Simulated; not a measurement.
Compare A (`C[SiH2][SiH]1B[SiH2]1`) with its isomer B (`[SiH3]B1C[SiH]1[SiH3]`).

Isolated molecules relaxed with PBE0-D4/def2-TZVP; ΔE leaves out vibrations. CCSD(T)/CBS is the MP2 limit (def2-TZVPP, def2-QZVPP) plus CCSD(T) − MP2 in def2-TZVPP, frozen cores. DFT in def2-TZVPP. B3LYP here is the variant with VWN-RPA as its local correlation; programs differ in this. Each species was taken in one conformer, which may not be the lowest.

**Question.** Which isomer does CCSD(T)/CBS put lower? Give the gap. (An estimate is asked.)

**Answer.** Computed: A, by 7.4 kcal/mol.

**Question.** Give E(B) − E(A) in kcal/mol with PBE0-D4, ωB97M-V, MP2/def2-TZVPP, PBE-D4, B3LYP-D4, r2SCAN-D4, CCSD(T)/def2-TZVPP. (An estimate is asked.)

**Answer.** The calculation gave: PBE0-D4 8.4, ωB97M-V 6.5, MP2/def2-TZVPP 7.7, PBE-D4 9.1, B3LYP-D4 6.3, r2SCAN-D4 7.9, CCSD(T)/def2-TZVPP 7.2. None reverses the order clearly.

Largest T1 diagnostic: 0.015.

In def2-TZVPP, CCSD(T) changes the Hartree–Fock value by +6.6 kcal/mol (the triples alone add +1.2 kcal/mol) and MP2 changes it by +7.1 kcal/mol. The D4 term adds +1.0 kcal/mol with B3LYP and +0.6 kcal/mol with PBE0; it sums over pairs of atoms, weighted by their polarisabilities, and B3LYP, whose exchange is more repulsive, gets the larger term.

Wall-clock times of runs on species here (14 atoms): PBE-D4/def2-TZVPP single point (2 runs), 3.2 to 4.3 s each; r2SCAN-D4/def2-TZVPP single point (2 runs), 6 to 6.5 s each; MP2/def2-QZVPP single point (2 runs), 30 to 41 s each; CCSD(T)/def2-TZVPP single point (2 runs), 8.1 to 13 min each. They ran on 4 threads of Arm Neoverse V2 or Intel Xeon Platinum 8259CL. The hosts were shared with other jobs. The program was a development build.
